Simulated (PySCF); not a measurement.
Highest orbital energy against ionisation energy along the halogens

Calculated with PySCF 2.14, no spin-orbit coupling. Each cell gives −ε(HOMO) / ΔSCF in eV; NIST values include spin-orbit coupling, (s) semi-empirical, (t) theoretical.

| species | UHF | LDA | PBE | PBE0 | r2SCAN | NIST (lowest levels) |
| --- | --- | --- | --- | --- | --- | --- |
| F⁺ (x2c-TZVPPall with one added diffuse shell each of s, p, d type, spin-free X2C) | 35.647 / 33.399 | 26.143 / 35.247 | 26.427 / 35.408 | 29.013 / 35.245 | 27.015 / 35.105 | 34.971 |
| Cl⁺ (x2c-TZVPPall with one added diffuse shell each of s, p, d type, spin-free X2C) | 23.626 / 22.565 | 18.330 / 23.960 | 18.359 / 23.841 | 19.936 / 23.829 | 18.694 / 23.783 | 23.814 |
| Br⁺ (x2c-TZVPPall with one added diffuse shell each of s, p, d type, spin-free X2C) | 21.085 / 20.238 | 16.608 / 21.650 | 16.500 / 21.375 | 17.906 / 21.386 | 16.873 / 21.454 | 21.591 |
| I⁺ (x2c-TZVPPall with one added diffuse shell each of s, p, d, f type, spin-free X2C) | 18.397 / 17.687 | 14.754 / 19.066 | 14.573 / 18.735 | 15.778 / 18.748 | 14.880 / 18.769 | 19.131 |
| At⁺ (x2c-TZVPPall with one added diffuse shell each of s, p, d, f type, spin-free X2C) | 17.320 / 16.668 | 13.982 / 18.102 | 13.774 / 17.755 | 14.907 / 17.757 | 14.019 / 17.697 | 17.88 ± 0.02 (s) |

Task: How far is −ε(HOMO) from ΔSCF on average for each method, and why?

Result: UHF 1.10 eV; LDA -5.64 eV; PBE -5.50 eV; PBE0 -3.88 eV; r2SCAN -5.07 eV. Hartree-Fock orbital energies lack relaxation and so exceed the ΔSCF value; semilocal functionals have convex E(N) from self-interaction, so their HOMO lies far too high; exact exchange moves hybrids part of the way back.

Timing: of two of the runs behind this (PySCF), the shorter needed 2.8 s of wall time and the longer 11 s, on one thread of Arm Neoverse V2. The hosts were shared, so the times are rough. Work shared with other runs, such as the integrals, isn't counted.
